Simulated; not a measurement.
Reaction (isomerisation): `NC(=S)[SiH2][SiH3]` → `N[SiH]1[SiH2]CS1`

Calculated with an electronic-structure code (gas phase, PBE0-D4/def2-TZVP geometries, no zero-point term in ΔE). CCSD(T)/CBS is the MP2 limit (def2-TZVPP, def2-QZVPP) plus CCSD(T) − MP2 in def2-TZVPP, frozen cores. Functionals use def2-TZVPP. One conformer a species, not always the lowest.

```json
{"level": "PBE-D4", "ΔE (kcal/mol)": "-35.8"}
{"level": "ωB97X-V", "ΔE (kcal/mol)": "-40.1"}
{"level": "PBE", "ΔE (kcal/mol)": "-35.5"}
{"level": "HF/CBS(def2)", "ΔE (kcal/mol)": "-37.1"}
```

**Question.** What does CCSD(T)/CBS give? (Best estimate.)

**Answer.** Computed: -40.8 kcal/mol. The listed levels differ from it by 5.0, 0.7, 5.3, 3.7 kcal/mol.

Largest T1 diagnostic among the species: 0.017.

From PBE to PBE0 (25 % exact exchange), in def2-TZVPP and without D4, ΔE moves by −4.2 kcal/mol. In def2-TZVPP, CCSD(T) changes the Hartree–Fock value by −1.9 kcal/mol (the triples alone add +1.0 kcal/mol) and MP2 changes it by −4.9 kcal/mol.

CCSD(T)/CBS has its own doubt, a few kJ/mol and more with outer-core shells, so smaller differences from it don't rank the levels.

Wall times of runs on species here (12 atoms): PBE-D4/def2-TZVPP single point (2 runs), 2.8 to 3.6 s each; CCSD(T)/def2-TZVPP single point (2 runs), 3.1 to 3.8 min each. They ran on 4 threads of Arm Neoverse V1 or Arm Neoverse V2. The hosts were shared with other jobs. The program was a development build.
